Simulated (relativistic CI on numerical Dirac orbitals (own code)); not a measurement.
## Calculated levels, Fm26+

Method of calculation: Dirac-Coulomb-Breit CI, KLI orbitals optimised for each configuration, model QED (radiative potential, 1s self-energy scaled to tabulated hydrogen-like ionisation energies), unscaled Slater integrals (own radial code, finite nucleus).

CI space (outside the closed core [Kr] 4d10 4f14): 5s2 5p6 5d6, 5s2 5p6 5d5 5f, 5s2 5p5 5d7, 5s2 5p4 5d8, 5s2 5p6 5d5 6s, 5s2 5p6 5d5 5g, 5s 5p6 5d7, 5s2 5p6 5d5 6p, 5s2 5p6 5d4 5f 6s, 5s2 5p6 5d4 6s2, 5p6 5d8, 5s2 5p6 5d5 6d, 5s2 5p6 5d5 7s, 5s 5p6 5d6 6s, 5s 5p6 5d5 6s2, 5p6 5d7 6s. Levels of other configurations are missing.

| No. | Configuration | Term | J | E (eV) | % | Landé g |
| --- | --- | --- | --- | --- | --- | --- |
| 41 | 5p5 5d7(2D) | 3F° | 4 | 147.524 | 39 | 1.223 |
| 42 | 5p5 5d7(2P) | 3D° | 3 | 147.683 | 17 | 1.241 |
| 43 | 5p5 5d7(2D) | 3P° | 2 | 147.723 | 33 | 1.259 |
| 44 | 5p5 5d7(2D) | 3P° | 1 | 148.561 | 18 | 1.252 |
| 45 | 5d5(2F) 5f | 3F° | 2 | 151.239 | 24 | 1.019 |
| 46 | 5d5(2F) 5f | 3H° | 4 | 151.397 | 18 | 1.069 |
| 47 | 5p5 5d7(2D) | 3D° | 3 | 151.524 | 40 | 1.248 |
| 48 | 5s2 5p6 5d5 5f | 3G° | 5 | 152.235 | 17 | 1.134 |
| 49 | 5d5(4P) 5f | 5D° | 0 | 152.911 | 41 |  |
| 50 | 5p5 5d7(4F) | 3D° | 3 | 153.202 | 15 | 1.211 |
| 51 | 5p5 5d7(2D) | 3D° | 1 | 154.445 | 26 | 1.064 |
| 52 | 5d5(4P) 5f | 5D° | 1 | 156.084 | 26 | 1.291 |
| 53 | 5d5(4P) 5f | 5G° | 6 | 156.254 | 31 | 1.241 |
| 54 | 5d5(2D) 5f | 3F° | 4 | 156.640 | 18 | 1.225 |
| 55 | 5p5 5d7(4F) | 5G° | 5 | 157.311 | 59 | 1.247 |
| 56 | 5p5 5d7(4F) | 3D° | 2 | 158.920 | 26 | 1.184 |
| 57 | 5p5 5d7(2H) | 3H° | 6 | 159.119 | 50 | 1.170 |
| 58 | 5p5 5d7(4F) | 5F° | 4 | 159.233 | 32 | 1.223 |
| 59 | 5s2 5p5 5d7 | 3D° | 2 | 159.956 | 14 | 1.243 |
| 60 | 5p5 5d7(4P) | 3D° | 3 | 160.003 | 22 | 1.210 |
| 61 | 5s2 5p6 5d5 5f | 3G° | 5 | 160.248 | 16 | 1.099 |
| 62 | 5p5 5d7(4P) | 5D° | 4 | 160.303 | 38 | 1.259 |
| 63 | 5p5 5d7(2D) | 3F° | 3 | 160.332 | 12 | 1.161 |
| 64 | 5p5 5d7(4P) | 3P° | 1 | 160.458 | 43 | 1.502 |
| 65 | 5p5 5d7(4F) | 5D° | 3 | 160.706 | 17 | 1.221 |
| 66 | 5p5 5d7(4P) | 5P° | 2 | 161.492 | 15 | 1.335 |
| 67 | 5p5 5d7(4F) | 5D° | 0 | 161.650 | 30 |  |
| 68 | 5p5 5d7(2F) | 3F° | 4 | 161.910 | 25 | 1.150 |
| 69 | 5p5 5d7(2H) | 3H° | 5 | 162.111 | 33 | 1.124 |
| 70 | 5d5(4P) 6s | 5P | 3 | 162.402 | 28 | 1.458 |

Energies count from the lowest computed level; ° marks odd parity. Percentages are summed over parent terms; the parents shown are those of the largest component, closed shells are left out there.

The mean weight of the leading LS term, summed over parents, in these 30 levels is 27 %, and that of the leading jj configuration (from the same eigenvectors) 68 %, so jj coupling describes them better and the LS labels are nominal.

At this charge energies of transitions that change n are usually good to better than 1 %, and those within a shell (Δn = 0) to a few per cent. Terms inside the open d or f shell come out 10 to 20 % too wide with unscaled integrals.

LS names give the leading component of a level, which can be under half, so a name can repeat, a term be missing and a line seem to break the LS rules.

Timing: the calculation behind this needed 4.2 s on one thread (processor not recorded).
